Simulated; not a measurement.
One composition, many first guesses: Ge2H3O2. Multiplicity 2 throughout.

A. [O]=[Ge]([OH])[GeH2]
B. [O][Ge@H]1[O][GeH2]1
C. [OH][Ge]([OH])=[GeH]
D. [O]1[GeH][O][GeH2]1
E. [OH][Ge]1[O][GeH2]1

Which starts end as the molecule drawn (same bond graph) with PBE0/def2-TZVP, unrestricted?

A, C, D. The others end as: B → lost Ge–Ge (bonds: 3 Ge–H, 3 Ge–O); E → lost Ge–Ge (bonds: 2 Ge–H, 3 Ge–O, 1 H–O).

```tsv
	first stationary point	ΔE (kcal/mol)
A	minimum	34.8
B	minimum	40.1
C	minimum	1.3
D	minimum	3.6
E	minimum	0.0
```

ΔE is the electronic energy of the final structure above the lowest one found. Bonds are judged by distance (1.2 times the sum of covalent radii, 1.32 for bridging hydrogen, 1.5 where pieces are held stiffly; atoms across a flat four-ring of two O, N, S or halogen bridges, and doubly bridged s-block atoms, are not joined). An optimiser finds the nearest stationary point, so a lower structure may exist. Each isomer stands in the conformation that its start led to.
